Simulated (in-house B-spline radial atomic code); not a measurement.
Ionisation energies with and without relativity, with size and susceptibility from the Dirac run. Dirac energy differences include first-order Breit, QED and recoil terms. NIST's values go from ground level to ground level; the uncertainty of those that are theory runs from under 0.1 % in few-electron ions to several per cent in heavy many-electron ones. Computed with a radial B-spline atomic code at the basis-set limit: non-relativistic Hartree-Fock and Dirac-Hartree-Fock, averages of the configuration (point nuclei without relativity, finite nuclei with it).

```json
{"ion": "Zn+", "configuration": "[Ar] 3d10 4s1", "configuration after": "[Ar] 3d10", "ionisation non-relativistic (eV)": "16.556", "ionisation Dirac Breit and QED (eV)": "16.835", "tabulated value (eV)": "17.96439", "tabulated kind": "measured", "radius at density 0.001 (bohr)": "3.671", "diamagnetic susceptibility (10⁻⁶ cm³/mol)": "-17.718"}
{"ion": "Te+", "configuration": "[Kr] 4d10 5s2 5p3", "configuration after": "[Kr] 4d10 5s2 5p2", "ionisation non-relativistic (eV)": "17.148", "ionisation Dirac Breit and QED (eV)": "17.187", "tabulated value (eV)": "18.6", "tabulated kind": "measured", "radius at density 0.001 (bohr)": "4.282", "diamagnetic susceptibility (10⁻⁶ cm³/mol)": "-39.644"}
{"ion": "Gd+", "configuration": "[Xe] 4f7 5d1 6s1", "configuration after": "[Xe] 4f7 5d1", "ionisation non-relativistic (eV)": "10.443", "ionisation Dirac Breit and QED (eV)": "11.089", "tabulated value (eV)": "12.076", "tabulated kind": "semi-empirical", "radius at density 0.001 (bohr)": "4.652", "diamagnetic susceptibility (10⁻⁶ cm³/mol)": "-47.79"}
{"ion": "Rn+", "configuration": "[Xe] 4f14 5d10 6s2 6p5", "configuration after": "[Xe] 4f14 5d10 6s2 6p4", "ionisation non-relativistic (eV)": "19.381", "ionisation Dirac Breit and QED (eV)": "19.780", "tabulated value (eV)": "18.99", "tabulated kind": "tabulated theory", "radius at density 0.001 (bohr)": "4.285", "diamagnetic susceptibility (10⁻⁶ cm³/mol)": "-51.631"}
```

Cost: 16 timed runs behind this took 0.05 to 2.1 s of wall time each (median 0.71 s), on one thread (processor not recorded).
